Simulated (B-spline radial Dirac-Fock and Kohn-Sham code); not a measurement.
**X-ray scattering factor of Fr⁵³⁺**

System: francium as Fr⁵³⁺, configuration [Ar] 3d10 4s2 4p4.

Method: configuration-average Dirac-Fock orbitals. Computed with a B-spline atomic structure program. f₀ is the Fourier transform of the spherical electron density, S the Waller-Hartree incoherent function, and s = sin θ/λ.

```csv
s (Å⁻¹),f₀,S
0,34.000,0.000
0.09,33.928,0.074
0.11,33.892,0.111
0.13,33.850,0.154
0.15,33.800,0.205
0.18,33.713,0.293
0.22,33.573,0.435
0.26,33.406,0.602
0.31,33.161,0.846
0.37,32.817,1.183
0.45,32.278,1.702
0.53,31.655,2.286
0.64,30.684,3.167
0.76,29.502,4.193
0.91,27.905,5.513
1.09,25.906,7.076
1.31,23.485,8.883
1.57,20.827,10.828
1.87,18.155,12.819
2.24,15.433,14.945
2.68,12.825,17.109
3.21,10.308,19.357
3.84,8.049,21.654
```

f₀ starts at the number of electrons, 34, and has fallen to half at s ≈ 2.03 Å⁻¹. The sum of ⟨r²⟩ over the electrons is 1.213 bohr².
